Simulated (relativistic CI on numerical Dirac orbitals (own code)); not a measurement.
Method of calculation: Dirac-Coulomb-Breit CI, orbitals from a KLI potential per configuration, model QED (radiative potential, 1s self-energy scaled to tabulated hydrogen-like ionisation energies), unscaled Slater integrals (own radial code, finite nucleus).

The strongest absorption lines from the ground level of an ion, among the configurations computed and to levels below about 8560 eV (vacuum wavelength in nm, gf): 0.15488 (0.26), 0.20526 (1.3), 0.21032 (0.13), 0.21772 (4.4), 0.23114 (4.2), 0.26414 (0.38), 0.26904 (0.41), 0.29252 (0.25).

Which ion is it?
A. Bh LXXX
B. Fm LXXIII
C. Fl LXXXVII
D. Bh LXXXII

A. Bh LXXX has 28 electrons and the ground level 3p⁶3d¹⁰ ¹S0; the strongest line goes to 3p⁶3d⁹4f ¹P°1. The pattern of lines fixes the number of electrons, and along that sequence the line energies rise steadily with the charge (about as its square where n changes within one kind of shell, about linearly where n is kept but much faster in heavy ions where fine structure, which grows about as Z⁴, sets the gap, and irregularly where shells cross), which fixes Z. Configurations outside the model, such as inner-shell arrays, can give stronger lines. At this charge energies of transitions that change n are usually good to better than 1 %, and those within a shell (Δn = 0) to a few per cent.

LS names give the leading component of a level, which can be under half, so a name can repeat, a term be missing and a line seem to break the LS rules.

Time and hardware: the calculation behind this needed 1.5 s (wall time) on one thread (processor not recorded).
